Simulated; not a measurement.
```yaml
crystal:
  periodic: [false, false, false]
  atoms:
    - {symbol: C, position_ang: [-1.053024, 1.177111, -1.277002]}
    - {symbol: Al, position_ang: [-0.377817, 0.614698, 0.487598]}
    - {symbol: C, position_ang: [1.499884, 0.968736, 0.972269]}
    - {symbol: D, position_ang: [-0.201412, -2.016910, 0.040279]}
    - {symbol: H, position_ang: [-0.341435, 0.980236, -2.084937]}
    - {symbol: H, position_ang: [-1.234830, 2.258300, -1.275302]}
    - {symbol: H, position_ang: [-2.002551, 0.701563, -1.540972]}
    - {symbol: H, position_ang: [-1.440125, 0.419496, 1.675424]}
    - {symbol: H, position_ang: [1.620319, 2.025674, 1.237540]}
    - {symbol: H, position_ang: [1.832144, 0.389469, 1.839087]}
    - {symbol: H, position_ang: [2.193697, 0.771164, 0.149041]}
    - {symbol: H, position_ang: [0.251222, -2.923533, 1.158655]}
    - {symbol: H, position_ang: [0.686557, -2.604842, -1.031401]}
    - {symbol: H, position_ang: [-1.445728, -2.790361, -0.321579]}
basis:
  gaussian: {orbitals: aug-cc-pVDZ, nuclear_model: gaussian}
hamiltonian: {xc: {name: revPBE0}, dispersion: d3bj}
```

```sh
$ dft run in.yaml --threads 4 --pin off --events-out ev --progress --plain --max-ram 11315MiB
```

Shortened log:

```
Error: YAML parse error: error: line 7 column 16: `D` is not an element symbol (H … Og, case-exact)
 --> <input>:7:16
5 |     - {symbol: Al, position_ang: [-0.377817, 0.614698, 0.487598]}
6 |     - {symbol: C, position_ang: [1.499884, 0.968736, 0.972269]}
7 |     - {symbol: D, position_ang: [-0.201412, -2.016910, 0.040279]}
8 |     - {symbol: H, position_ang: [-0.341435, 0.980236, -2.084937]}
9 |     - {symbol: H, position_ang: [-1.234830, 2.258300, -1.275302]}
```

What is wrong with this run?

An element symbol is wrong. The program refused the input.
